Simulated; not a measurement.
Reaction (formal exchange of groups at the Si–Cl bond): `N[Si](F)(F)Cl` + `FC([SiH3])Cl` → `N[Si](F)(F)[SiH3]` + `FC(Cl)Cl`

Computed with an electronic-structure code on PBE0-D4/def2-TZVP structures; ΔE is electronic, products minus reactants. CCSD(T)/CBS is the MP2 limit (def2-TZVPP, def2-QZVPP) plus CCSD(T) − MP2 in def2-TZVPP, frozen cores. This one scheme is used for every species. Functionals use def2-TZVPP. B3LYP here is the variant with VWN-RPA as its local correlation; programs differ in this. One conformer a species, not always the lowest.

```csv
level,ΔE (kJ/mol),difference from CCSD(T)/CBS
PBE-D4,133.4,-24.8
r2SCANh-D4,155.1,-3.1
r2SCAN0-D4,158.2,0.0
PBE0,144.2,-14.0
B3LYP,150.2,-8.0
r2SCANh,155.1,-3.1
r2SCAN0,158.2,0.0
BHLYP,162.2,4.0
RPA@PBE/def2-TZVPP,152.0,-6.2
MP2/def2-SVP,155.9,-2.3
HF/def2-TZVPP,173.2,15.0
SCS-MP2/def2-TZVPP,162.5,4.3
MP2/def2-QZVPP,165.6,7.4
HF/CBS(def2),174.3,16.1
MP2/CBS(def2),166.1,7.9
CCSD/CBS(def2),161.5,3.3
CCSD(T)/CBS,158.2,0
```

Largest T1 diagnostic among the species: 0.012.

Leaving LDA and LC-ωPBE aside and taking each functional with its dispersion term where it has one, the values, not all of them listed here, spread over 28.9 kJ/mol, from PBE-D4 to BHLYP-D4. From PBE to PBE0 (25 % exact exchange), in def2-TZVPP and without D4, ΔE moves by +11.3 kJ/mol. At CCSD(T), def2-SVP lies −9.5 kJ/mol from the extrapolated value and def2-TZVPP −1.8 kJ/mol.

CCSD(T)/CBS has its own doubt, a few kJ/mol and more with outer-core shells, so smaller differences from it don't rank the levels.

Wall-clock times of runs on species here (5 to 10 atoms): PBE-D4/def2-TZVPP single point (4 runs), 1.4 to 3.3 s each; CCSD(T)/def2-SVP single point (4 runs), 1.3 to 12 s each; MP2/def2-QZVPP single point (3 runs), 11 to 19 s each; PBE0-D4/def2-TZVP vibrational analysis (3 runs), 36 s to 2 min each. They ran on 2 to 4 threads of AMD EPYC 7B13 or Arm Neoverse V1 (where recorded). Some hosts were shared, so the times are rough. The program was a development build.
